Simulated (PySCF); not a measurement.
Job file and geometry (Å, from GFN2-xTB) of an NMR shielding run on `Br[Si@H]1CC[SiH2]O1`, C2H7BrOSi2, PySCF, GIAO PBE0/pcSseg-1 NMR shielding, non-relativistic, gas phase; density fitting, a coarse starting grid and PySCF grid level 2 are the driver's defaults:

```
$ OMP_NUM_THREADS=1 python probes_run.py task.json out

{"job": {"kind": "nmr", "xc": "PBE0", "basis": "pcSseg-1"}, "charge": 0, "multiplicity": 1}
Br    -0.556891     3.157801     0.942129
Si     0.055207     1.055416     1.147927
C     -1.181145    -0.121188     0.313904
C     -0.347651    -1.137426    -0.483930
Si     1.273869    -0.279617    -1.018533
O      1.344554     0.841214     0.184957
H      0.464285     0.812456     2.516414
H     -1.816001     0.445443    -0.373103
H     -1.852820    -0.623583     1.010483
H     -0.927760    -1.547424    -1.310505
H     -0.100015    -1.981987     0.164379
H      1.166316     0.460485    -2.268855
H      2.473665    -1.081103    -0.842994
```

Task: Write the output of this run.

Result: 
```
coarse grid: 53000 points
cycle   1  E = -3307.7596889925  dE = -4.584e-01  |g| = 1.054e+00  |ddm| = 3.489e+00
cycle   2  E = -3307.5451847570  dE =  2.145e-01  |g| = 1.371e+00  |ddm| = 1.770e+00
cycle   3  E = -3307.8790049829  dE = -3.338e-01  |g| = 2.826e-01  |ddm| = 1.406e+00
cycle   4  E = -3307.8919747369  dE = -1.297e-02  |g| = 6.908e-02  |ddm| = 2.428e-01
cycle   5  E = -3307.8929691417  dE = -9.944e-04  |g| = 2.358e-02  |ddm| = 7.864e-02
cycle   6  E = -3307.8931031045  dE = -1.340e-04  |g| = 3.451e-03  |ddm| = 2.327e-02
cycle   7  E = -3307.8931055224  dE = -2.418e-06  |g| = 1.301e-03  |ddm| = 5.151e-03
final grid: 108160 points
cycle   8  E = -3307.8930908188  dE =  1.120e-07  |g| = 1.504e-03  |ddm| = 3.457e-03
cycle   9  E = -3307.8930905211  dE =  2.977e-07  |g| = 1.859e-03  |ddm| = 4.099e-03
cycle  10  E = -3307.8930914472  dE = -9.261e-07  |g| = 1.454e-04  |ddm| = 2.270e-03
cycle  11  E = -3307.8930914510  dE = -3.712e-09  |g| = 1.947e-05  |ddm| = 1.159e-04
cycle  12  E = -3307.8930914510  dE = -7.913e-11  |g| = 5.437e-06  |ddm| = 2.192e-05
converged SCF energy = -3307.8930914510

GIAO shielding tensors (ppm)
atom      isotropic    diamagn.    paramagn.     s11        s22        s33       span
  0 Br    2542.835    3125.125    -582.290   2247.565   2531.013   2849.927    602.362
  1 Si     327.448     878.137    -550.689    277.869    336.342    368.131     90.262
  2 C      169.435     254.407     -84.972    154.907    170.242    183.157     28.250
  3 C      176.437     253.622     -77.185    158.237    178.178    192.895     34.658
  4 Si     353.913     879.768    -525.855    304.121    351.174    406.445    102.324
  5 O      261.079     399.188    -138.109    182.297    280.946    319.992    137.695
  6 H       25.978      27.943      -1.966     21.434     24.055     32.444     11.010
  7 H       30.506      31.803      -1.298     25.033     30.049     36.435     11.402
  8 H       30.169      30.632      -0.463     24.772     28.760     36.975     12.204
  9 H       30.468      30.734      -0.266     25.208     27.721     38.476     13.268
 10 H       30.591      31.580      -0.989     25.324     27.947     38.501     13.177
 11 H       26.579      29.243      -2.663     22.687     24.483     32.568      9.881
 12 H       26.578      28.773      -2.195     22.860     24.149     32.725      9.865
```

Relativistic effects, spin–orbit coupling among them, are left out; they matter for Br and for the light atoms bonded to it.

Size and cost of the density-fitted run: 175 basis functions, 31 s wall time on 1 thread of an Arm Neoverse V1, shared host; peak memory 0.86 GiB.
